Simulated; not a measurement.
`N=CC(F)[SiH3]` + `O[SiH2]N[SiH3]` → `[SiH3]N[SiH2]O[SiH3]` + `N=CCF`  (ligand exchange at the Si–C bond)

Program: an electronic-structure code. Geometries: PBE0-D4/def2-TZVP. ΔE: electronic, gas phase. CCSD(T)/CBS is the MP2 limit (def2-TZVPP, def2-QZVPP) plus CCSD(T) − MP2 in def2-TZVPP, frozen cores. Functionals use def2-TZVPP. One conformer a species, not always the lowest.

**Question.** Is it downhill or uphill in electronic energy at CCSD(T)/CBS, and by how much? (Estimate.)

**Answer.** The calculation gave: Downhill: ΔE = -130.7 kJ/mol.

**Question.** What do these levels give: PBE-D4, r2SCAN-D4, PBE0-D4, ωB97X-V, ωB97M-V, MP2/def2-TZVPP, CCSD/def2-TZVPP, HF/def2-QZVPP, MP2/def2-QZVPP, HF/CBS(def2), MP2/CBS(def2), CCSD/CBS(def2)? (Estimate.)

**Answer.** The program gave: PBE-D4 -113.2, r2SCAN-D4 -126.8, PBE0-D4 -122.9, ωB97X-V -129.3, ωB97M-V -128.1, MP2/def2-TZVPP -133.1, CCSD/def2-TZVPP -135.3, HF/def2-QZVPP -157.8, MP2/def2-QZVPP -133.5, HF/CBS(def2) -158.1, MP2/CBS(def2) -132.5, CCSD/CBS(def2) -134.7 kJ/mol.

Largest T1 diagnostic among the species: 0.013.

From PBE to PBE0 (25 % exact exchange), in def2-TZVPP and without D4, ΔE moves by −9.6 kJ/mol. In def2-TZVPP, CCSD(T) changes the Hartree–Fock value by +24.3 kJ/mol (the triples alone add +4.0 kJ/mol) and MP2 changes it by +22.5 kJ/mol.

Wall-clock times of runs on species here (8 to 14 atoms): PBE-D4/def2-TZVPP single point (4 runs), 1.5 to 6 s each on 2 to 4 threads, plus one NVIDIA H100 GPU for one of the runs; PBE0-D4/def2-TZVP vibrational analysis (3 runs), 74 s to 2.4 min each on 2 to 4 threads. They ran on various AMD EPYC, Arm Neoverse and Intel Xeon processors. The hosts and some GPUs were shared, and the program was a development build.
